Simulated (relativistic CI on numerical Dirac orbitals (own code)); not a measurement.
# Energy levels of Cn9+

Calculated at this level of theory: Dirac-Coulomb-Breit CI, orbitals from a KLI potential per configuration, QED by a radiative potential, unscaled Slater integrals (own radial code, finite nucleus).

Configuration list (outside the closed core [Xe] 4f14 5d10 5f14 6s2): 6p⁶6d³, 6p⁶6d²7s, 6p⁶6d²6f, 6p⁶6d²7p, 6p⁶6d7s7p, 6p⁵6d⁴, 6p⁶6d6f7s, 6p⁶6d²6g, 6p⁶6d²7d, 6p⁶6d²8s, 6p⁶6d7s², 6p⁶6f7s², 6p⁶7s²7p, 6p⁶6g7s², 6p⁶7s²7d, 6p⁶6d6f², 6p⁶6f²7s, 6p⁶6f³, 6p⁶6f²7p, 6p⁶6f²6g, 6p⁶6f²7d, 6p⁶6d7p², 6p⁶7s7p², 6p⁶6f7p², 6p⁶7p³, 6p⁶6g7p², 6p⁶7p²7d, 6p⁶6d5g7s, 6p⁶5g7s², 6p⁶5g6f7s, 6p⁶5g7s7p, 6p⁶5g6g7s, 6p⁶5g7s7d, 6p⁶6d5g², 6p⁶5g²7s, 6p⁶5g²6f, 6p⁶5g²7p, 6p⁶5g²6g, 6p⁶5g²7d. Double excitations out of closed p, d and f shells are left out; levels of such configurations are missing from the list, as are those of other unlisted configurations, and high levels can miss mixing partners. These lack a partner that the ground configuration has and come out too high: 6p⁶6d²8s.

The lowest level is 6p⁶6d³ ⁴F3/2, with 55 % of that term; Hund's rules for 6p⁶6d³ give ⁴F with J = 3/2, in agreement.

```csv
No.,Configuration,Term,J,E (eV),%,Next component (%),jj configuration (%)
1,6p⁶6d³,⁴F,3/2,0.0000,55,33 ²D,6d3/2^3 (94)
2,6p⁶6d³,⁴F,5/2,3.5760,87,12 ²D,6d3/2^2 6d5/2 (97)
3,6p⁶6d³,⁴P,3/2,4.3917,38,31 ²P,6d3/2^2 6d5/2 (95)
4,6p⁶6d³,⁴F,7/2,4.8474,47,41 ²G,6d3/2^2 6d5/2 (90)
5,6p⁶6d³,⁴P,1/2,4.9829,57,42 ²P,6d3/2^2 6d5/2 (99)
6,6p⁶6d³,²G,9/2,5.1075,43,38 ²H,6d3/2^2 6d5/2 (96)
7,6p⁶6d³,⁴P,5/2,7.5708,56,27 ²D,6d3/2^2 6d5/2 (78)
8,6p⁶6d³,⁴F,7/2,8.4433,52,45 ²G,6d3/2 6d5/2^2 (93)
9,6p⁶6d³,⁴F,9/2,8.9935,53,44 ²H,6d3/2 6d5/2^2 (92)
10,6p⁶6d³,⁴P,3/2,9.4428,43,39 ²D,6d3/2 6d5/2^2 (98)
11,6p⁶6d³,²P,1/2,9.5809,55,43 ⁴P,6d3/2 6d5/2^2 (98)
12,6p⁶6d³,²H,11/2,10.3827,100,,6d3/2 6d5/2^2 (100)
13,6p⁶6d³,²D,5/2,10.4241,53,21 ²F,6d3/2 6d5/2^2 (78)
14,6p⁶6d³,²D,5/2,10.9418,41,39 ²F,6d3/2 6d5/2^2 (92)
15,6p⁶6d³,²F,7/2,11.3717,84,13 ²G,6d3/2 6d5/2^2 (95)
16,6p⁶6d³,²D,3/2,13.0099,49,37 ²P,6d3/2 6d5/2^2 (65)
17,6p⁶6d³,²G,9/2,13.6766,54,28 ⁴F,6d5/2^3 (95)
18,6p⁶6d³,²D,3/2,15.5722,73,17 ²P,6d5/2^3 (64)
19,6p⁶6d³,²D,5/2,16.6772,64,21 ²F,6d5/2^3 (88)
20,6d²(3F)7s,⁴F,3/2,17.0385,83,15 ²D,6d3/2^2 7s (95)
21,6d²(3F)7s,⁴F,5/2,17.8904,57,19 ²F,6d3/2^2 7s (89)
22,6d²(3P)7s,⁴P,1/2,20.1244,72,20 ²S,6d3/2^2 7s (88)
23,6d²(3F)7s,⁴F,7/2,21.4558,91,7 ²F,6d3/2 6d5/2 7s (97)
24,6d²(3F)7s,⁴F,5/2,22.2181,39,23 ⁴P,6d3/2 6d5/2 7s (92)
25,6d²(3P)7s,⁴P,3/2,22.8229,87,9 ²D,6d3/2 6d5/2 7s (99)
26,6d²(3F)7s,⁴F,9/2,23.2251,57,43 ²G,6d3/2 6d5/2 7s (85)
27,6d²(3F)7s,²F,5/2,23.4706,53,36 ⁴P,6d3/2 6d5/2 7s (96)
28,6d²(1D)7s,²D,3/2,24.2730,45,33 ²P,6d3/2 6d5/2 7s (87)
29,6d²(1G)7s,²G,7/2,24.4013,70,29 ²F,6d3/2 6d5/2 7s (98)
30,6d²(3P)7s,²P,1/2,25.2026,76,16 ⁴P,6d3/2 6d5/2 7s (90)
31,6d²(1G)7s,²G,9/2,27.0524,56,43 ⁴F,6d5/2^2 7s (85)
32,6d²(1D)7s,²D,5/2,27.9433,53,38 ⁴P,6d5/2^2 7s (98)
33,6d²(3F)7s,²F,7/2,28.4504,63,28 ²G,6d5/2^2 7s (96)
34,6d²(3P)7s,²P,3/2,29.4074,63,28 ²D,6d5/2^2 7s (89)
35,6d²(3F)7p,⁴G°,5/2,30.1375,54,35 ²F°,6d3/2^2 7p1/2 (98)
36,6d²(1S)7s,²S,1/2,31.4332,75,13 ²P,6d5/2^2 7s (95)
37,6d²(3F)7p,²D°,3/2,31.6300,40,37 ⁴F°,6d3/2^2 7p1/2 (95)
38,6d²(3P)7p,⁴D°,1/2,33.4563,44,37 ²P°,6d3/2^2 7p1/2 (95)
39,6d²(3F)7p,⁴G°,7/2,35.1361,58,16 ²G°,6d3/2 6d5/2 7p1/2 (98)
40,6d²(3F)7p,⁴F°,5/2,35.3685,35,24 ²D°,6d3/2 6d5/2 7p1/2 (98)
41,6d²(3P)7p,⁴D°,3/2,36.2994,29,28 ²D°,6d3/2 6d5/2 7p1/2 (96)
42,6d²(3P)7p,⁴P°,1/2,36.6335,45,27 ⁴D°,6d3/2 6d5/2 7p1/2 (99)
43,6d²(1G)7p,²H°,9/2,36.8069,41,35 ²G°,6d3/2 6d5/2 7p1/2 (94)
44,6d²(1D)7p,²F°,5/2,36.9377,26,26 ²D°,6d3/2 6d5/2 7p1/2 (96)
45,6p⁶6d7s²,²D,3/2,37.2678,97,1 6p⁶6d²7s ²D,6d3/2 (97)
```

Energies count from the lowest computed level; ° marks odd parity. Percentages are summed over parent terms; the parents shown are those of the largest component, closed shells are left out there. Filled j subshells are mostly left out of the jj labels.

The mean weight of the leading LS term, summed over parents, in these 45 levels is 58 %, and that of the leading jj configuration (from the same eigenvectors) 92 %, so jj coupling describes them better and the LS labels are nominal.

At this charge energies of transitions that change n are usually good to better than 1 %, and those within a shell (Δn = 0) to a few per cent. Terms inside the open d or f shell come out 10 to 20 % too wide with unscaled integrals. Levels and lines within the n = 5 or 6 shells can be off by up to 10 % or somewhat more, and those that change n by about 2 %, since core polarisation is missing.

LS names give the leading component of a level, which can be under half, so a name can repeat, a term be missing and a line seem to break the LS rules.

Timing: the calculation behind this took 4.6 s of wall time on one thread of Intel Xeon 6975P-C (Granite Rapids). The host was shared, so the time is rough.
